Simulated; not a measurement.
Reaction (formal exchange of groups at the Sn–C bond): `F[SiH2][CH2][SnH2][F]` + CH₄ → `[CH3][SnH2][F]` + `C[SiH2]F`

Calculated with an electronic-structure code (gas phase, PBE0-D4/def2-TZVP geometries, no zero-point term in ΔE). CCSD(T)/CBS is the MP2 limit (def2-TZVPP, def2-QZVPP) plus CCSD(T) − MP2 in def2-TZVPP, frozen cores. This one scheme is used for every species. Functionals use def2-TZVPP. B3LYP here is the variant with VWN-RPA as its local correlation; programs differ in this. def2 core potentials past Kr. For Sn outer-core shells are correlated without core-valence functions, which leaves a few kJ/mol of doubt a bond. Each species was taken in one conformer, which may not be the lowest.

`F[SiH2][CH2][SnH2][F]`:

```xyz
11

F    -1.025    2.661   -0.894
Si   -0.901    1.063   -0.793
C     0.457    0.660    0.410
Sn    0.729   -1.441    0.640
F    -0.612   -2.149   -0.560
H    -0.578    0.565   -2.150
H    -2.206    0.553   -0.316
H     0.225    1.084    1.390
H     1.401    1.092    0.066
H     0.304   -2.051    2.171
H     2.205   -2.037    0.036
```

CH₄:

Z-matrix (Å, degrees):
```
C
H 1 1.090
H 1 1.090 2 109.5
H 1 1.090 2 109.5 3 -120.0
H 1 1.090 2 109.5 3 120.0
```

`[CH3][SnH2][F]`:

Z-matrix (Å, degrees):
```
C
Sn 1 2.124
H 1 1.090 2 109.3
H 1 1.090 2 109.4 3 -119.7
H 1 1.091 2 110.4 3 120.1
F 2 1.932 1 104.3 3 58.4
H 2 1.706 1 114.7 3 171.9
H 2 1.706 1 114.7 3 -55.0
```

`C[SiH2]F`:

Cartesian coordinates in Å:
```
C -0.686 0.571 -0.415
Si 0.635 -0.480 0.350
F -0.048 -1.679 1.168
H -1.340 0.998 0.349
H -0.233 1.396 -0.973
H -1.299 -0.010 -1.108
H 1.511 -1.091 -0.681
H 1.459 0.296 1.311
```

```json
{"level": "r2SCAN-D4", "ΔE (kJ/mol)": "12.8"}
{"level": "PBE0-D4", "ΔE (kJ/mol)": "12.0"}
{"level": "B3LYP-D4", "ΔE (kJ/mol)": "12.4"}
{"level": "ωB97M-V", "ΔE (kJ/mol)": "12.8"}
{"level": "B3LYP", "ΔE (kJ/mol)": "5.9"}
{"level": "HF/def2-TZVPP", "ΔE (kJ/mol)": "5.0"}
{"level": "SCS-MP2/def2-QZVPP", "ΔE (kJ/mol)": "14.1"}
{"level": "MP2/CBS(def2)", "ΔE (kJ/mol)": "16.8"}
```

(1) What does CCSD(T)/CBS give? (Best estimate.)

Largest T1 diagnostic among the species: 0.013.

Answers

(1) The program gave: +15.0 kJ/mol. The listed levels differ from it by -2.2, -3.0, -2.6, -2.2, -9.1, -10.0, -0.9, 1.8 kJ/mol.

The D4 term adds +6.5 kJ/mol with B3LYP and +3.7 kJ/mol with PBE0; it sums over pairs of atoms, weighted by their polarisabilities, and B3LYP, whose exchange is more repulsive, gets the larger term. In def2-TZVPP, CCSD(T) changes the Hartree–Fock value by +9.1 kJ/mol (the triples alone add +1.8 kJ/mol) and MP2 changes it by +10.8 kJ/mol.

CCSD(T)/CBS has its own doubt, a few kJ/mol and more with outer-core shells, so smaller differences from it don't rank the levels.

Wall times of runs on species here (5 to 11 atoms): PBE0-D4/def2-TZVPP single point (4 runs), 0.25 to 6 s each on 2 threads; CCSD(T)/def2-TZVPP single point (4 runs), 0.55 to 64 s each on 2 threads, plus one NVIDIA H100 GPU for 2 of the runs; CCSD(T)/def2-QZVPP single point, 4.8 s on 2 threads; B97M-V/def2-TZVPP single point (3 runs), 1 to 7.5 s each on 2 threads; MP2/def2-QZVPP single point (3 runs), 3.8 to 14 s each on 2 threads, plus one NVIDIA H100 GPU for one of the runs; PBE0-D4/def2-TZVP vibrational analysis (3 runs), 1.7 to 89 s each on 2 threads. The processor was AMD EPYC 7R13 (where recorded). Some hosts and some GPUs were shared, so the times are rough. The program was a development build.
